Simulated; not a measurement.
`P[NH][ZnH]` + `N=C(F)F` → `FC(F)=NP` + `[NH2][ZnH]` at 500 K and 1 bar (ligand exchange at a P–N bond).

Computed with an electronic-structure code on PBE0-D4/def2-TZVP structures; ΔE is electronic, products minus reactants. CCSD(T)/CBS adds triple-zeta CCSD(T) − MP2 to the extrapolated MP2 energy (def2 sets, frozen cores). Scalar relativity is left out up to krypton. Each species was taken in one conformer, which may not be the lowest.

```json
{"species": "`P[NH][ZnH]`", "CCSD(T)/CBS energy (Eh)": "-2176.41496", "H − E (kJ/mol)": "140.0", "S (J/(mol·K))": "359.7"}
{"species": "`N=C(F)F`", "CCSD(T)/CBS energy (Eh)": "-292.91376", "H − E (kJ/mol)": "92.9", "S (J/(mol·K))": "298.1"}
{"species": "`FC(F)=NP`", "CCSD(T)/CBS energy (Eh)": "-634.44314", "H − E (kJ/mol)": "125.5", "S (J/(mol·K))": "363.1"}
{"species": "`[NH2][ZnH]`", "CCSD(T)/CBS energy (Eh)": "-1834.88092", "H − E (kJ/mol)": "106.3", "S (J/(mol·K))": "294.3"}
```

H − E and S are ideal-gas, rigid-rotor, harmonic terms from PBE0-D4/def2-TZVP, for one conformer and one mirror image of each species. 1 Eh = 2625.50 kJ/mol, R = 8.31446 J/(mol·K).

**Question.** By hand: ΔE, ΔH, ΔS and ΔG.

**Answer.** ΔE = (-634.44314) + (-1834.88092) − (-2176.41496) − (-292.91376) = 0.00466 Eh = 12.2 kJ/mol. Δ(H − E) = 125.5 + 106.3 − 140.0 − 92.9 = -1.1, so ΔH = 11.1 kJ/mol. ΔS = 363.1 + 294.3 − 359.7 − 298.1 = -0.4 J/(mol·K). ΔG = 11.1 − 500 × (-0.4)/1000 = 11.3 kJ/mol.

**Question.** By hand: the equilibrium constant, and the temperature at which ΔG would vanish if ΔH and ΔS stayed fixed.

**Answer.** log₁₀ K = −ΔG/(RT ln 10) = -1.2. ΔH and −TΔS have one sign here, so there is no such temperature. One of them is within its doubt of zero, so this could turn.

The number of gas molecules stays the same, so ΔS is small and ΔH decides. A doubt of 5 kJ/mol in ΔE shifts log₁₀ K by 0.5 here. Other conformers and mirror images would add mixing entropy, several J/(mol·K) or more a flexible species. These are equilibria of isolated gas molecules and say nothing of rates. Largest T1 diagnostic: 0.016 (customary marks: 0.02 for closed shells, 0.045 for open ones).

Wall times of runs on species here (5 to 7 atoms): PBE0-D4/def2-TZVP relaxation (4 runs), 9 to 40 s each; PBE0-D4/def2-TZVP vibrational analysis (4 runs), 24 s to 1.8 min each. They ran on 2 threads of Arm Neoverse N1 or Arm Neoverse V1 (where recorded). Some hosts were shared with other jobs. The program was a development build.
